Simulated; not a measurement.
Reactions of `C=C([SiH3])[O][AlH][F]`.

Computed with an electronic-structure code on PBE0-D4/def2-TZVP structures; ΔE is electronic, products minus reactants. CCSD(T)/CBS is the MP2 limit (def2-TZVPP, def2-QZVPP) plus CCSD(T) − MP2 in def2-TZVPP, frozen cores. This one scheme is used for every species. Functionals use def2-TZVPP. B3LYP here is the variant with VWN-RPA as its local correlation; programs differ in this. Elements past krypton have def2 core potentials. For Te outer-core shells are correlated without core-valence functions, which leaves a few kJ/mol of doubt a bond. Each species was taken in one conformer, which may not be the lowest.

```
                                                                               reaction  CCSD(T)/CBS(def2) (kJ/mol)
  `C=C([SiH3])[O][AlH][F]` + `C=CN[SiH2]Cl` → `C=CN([SiH3])[SiH2]Cl` + `C=C[O][AlH][F]`                         -46
              `C=C([SiH3])[O][AlH][F]` + `CC=C=N` → `CC([SiH3])=C=N` + `C=C[O][AlH][F]`                         -27
         `C=C([SiH3])[O][AlH][F]` + `CC[SiH2]N` → `CC[SiH](N)[SiH3]` + `C=C[O][AlH][F]`                          -5
                      `C=C([SiH3])[O][AlH][F]` + PH₃ → `[F][AlH][PH2]` + `C=C(O)[SiH3]`                          89
             `C=C([SiH3])[O][AlH][F]` + `ClC[TeH]` → `[SiH3][Te]CCl` + `C=C[O][AlH][F]`                           ?
  `C=C([SiH3])[O][AlH][F]` + `O[Si](O)(F)Cl` → `O[Si](F)(Cl)O[SiH3]` + `C=C[O][AlH][F]`                        -111
         `C=C([SiH3])[O][AlH][F]` + `N[SiH2]N` → `N[SiH2][NH][AlH][F]` + `C=C(O)[SiH3]`                          32
                  `C=C([SiH3])[O][AlH][F]` + `CNC` → `C[N](C)[AlH][F]` + `C=C(O)[SiH3]`                          42
                        `C=C([SiH3])[O][AlH][F]` + H–F → `[F][AlH][F]` + `C=C(O)[SiH3]`                           ?
`C=C([SiH3])[O][AlH][F]` + `O[SiH2]N[SiH3]` → `[SiH3]N[SiH2]O[SiH3]` + `C=C[O][AlH][F]`                           ?
```

(1) Fill in the missing values. (Best estimate.)

Largest T1 diagnostic: 0.014, for `[F][AlH][PH2]`.

Answers

(1) Computed: `C=C([SiH3])[O][AlH][F]` + `ClC[TeH]` → `[SiH3][Te]CCl` + `C=C[O][AlH][F]`: -67.8 kJ/mol; `C=C([SiH3])[O][AlH][F]` + H–F → `[F][AlH][F]` + `C=C(O)[SiH3]`: -49.3 kJ/mol; `C=C([SiH3])[O][AlH][F]` + `O[SiH2]N[SiH3]` → `[SiH3]N[SiH2]O[SiH3]` + `C=C[O][AlH][F]`: -113.2 kJ/mol.

Wall times of runs on species here (2 to 16 atoms): PBE0-D4/def2-TZVPP single point (23 runs), 0.15 to 8 s each on 2 to 4 threads, plus one NVIDIA H100 GPU for 4 of the runs; MP2/def2-QZVPP single point (18 runs), 2.7 to 33 s each on 2 to 4 threads, plus one NVIDIA H100 GPU for 4 of the runs; PBE0-D4/def2-TZVP relaxation (23 runs), 0.76 s to 4 min each on 2 to 4 threads, plus one NVIDIA H100 GPU for 5 of the runs; PBE0-D4/def2-TZVP vibrational analysis (16 runs), 1.2 s to 2.4 min each on 2 to 4 threads, plus one NVIDIA H100 GPU for one of the runs. They ran on various AMD EPYC, Arm Neoverse and Intel Xeon processors (where recorded). Some hosts and some GPUs were shared with other jobs. The program was a development build.
